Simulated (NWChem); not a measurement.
System: GaNH3F3; SMILES of its parts N.[F][Ga]([F])[F]

Here is an NWChem input.

```
start job
memory heap 200 mb stack 900 mb global 1100 mb
geometry units angstroms noautosym nocenter noautoz
  Ga     0.000000     0.000000     0.178814
  F      0.678708     1.589640     0.484278
  F      1.037315    -1.382598     0.484278
  F     -1.716022    -0.207042     0.484278
  N      0.000000     0.000000    -1.874579
  H     -0.951147    -0.116495    -2.228033
  H      0.576461    -0.765470    -2.228033
  H      0.374686     0.881965    -2.228033
end
basis spherical
  * library 6-31g*
end
dft
  xc hfexch
  iterations 150
end
property
  shielding 4 1 2 5 6
end
task dft property
```

Geometry: optimised at PBE0/def2-SVP.

GIAO values for the isolated, static molecule; σ is the absolute isotropic shielding, δ = σ(reference) − σ with the isolated reference molecule computed at the same levels (19F: trichlorofluoromethane, 1H: tetramethylsilane, 15N: ammonia).

Atoms are numbered as in the input.

Question: Predict the main results of this run. (Hartree-Fock/6-31G* (spherical d), GIAO.) Quantities: σ Ga1 (ppm); δ F2 (ppm); δ N5 (ppm); δ H6 (ppm).

Answer: σ Ga1 (ppm): 1936.7
δ F2 (ppm): -154.3
δ N5 (ppm): 9.6
δ H6 (ppm): 2.18
